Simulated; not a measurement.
Reactions of C$_{5}$H$_{8}$O, SMILES `C#CC(C)OC`.

Program: an electronic-structure code. Geometries: PBE0-D4/def2-TZVP. ΔE: electronic, gas phase. CCSD(T)/CBS adds triple-zeta CCSD(T) − MP2 to the extrapolated MP2 energy (def2 sets, frozen cores). This one scheme is used for every species. DFT in def2-TZVPP. For Ga, Ge outer-core shells are correlated without core-valence functions, which leaves a few kJ/mol of doubt a bond. Scalar relativity is left out up to krypton. One conformer a species, not always the lowest.

```csv
reaction,PBE-D4 (kJ/mol),B2PLYP (kJ/mol),MP2/CBS(def2) (kJ/mol),ωB97M-V (kJ/mol),CCSD(T)/CBS(def2) (kJ/mol)
`C#CC(C)OC` → `C=C(C)C(C)=O`,-197,-181,-172,-183,-178
`C#CC(C)OC` → `C=CC1(C)CO1`,-72,-47,-50,-58,-52
`C#CC(C)OC` → `C=C(C=O)CC`,-174,-160,-151,-159,-155
`C#CC(C)OC` + `CNBN` → `CN(C)BN` + `C#CCOC`,40,42,47,45,45
`C#CC(C)OC` → `CC(=O)C1CC1`,-178,-152,-153,-163,-149
`C#CC(C)OC` + `[NH2][GaH][CH2]F` → `C[NH][GaH][CH2]F` + `C#CCOC`,52,55,65,59,60
`C#CC(C)OC` + `[F][GeH3]` → `C#[C][GeH2][F]` + `CCOC`,-30,-40,-38,-35,-39
`C#CC(C)OC` + H₂ → `C#CCC` + CH₃OH,-80,-89,-83,-83,-84
`C#CC(C)OC` + `NCN` → `C#CNCN` + `CCOC`,15,21,33,24,31
`C#CC(C)OC` → `C=CCC1CO1`,-59,-34,-34,-46,-38
```

Largest T1 diagnostic: 0.014, for `C[NH][GaH][CH2]F`.

Wall-clock times of runs on species here (2 to 14 atoms): PBE-D4/def2-TZVPP single point (19 runs), 0.1 to 6 s each; CCSD(T)/def2-TZVPP single point (19 runs), 0.1 s to 19 min each. They ran on 2 to 4 threads of various Arm Neoverse and Intel Xeon processors (where recorded). Some hosts were shared with other jobs. The program was a development build.
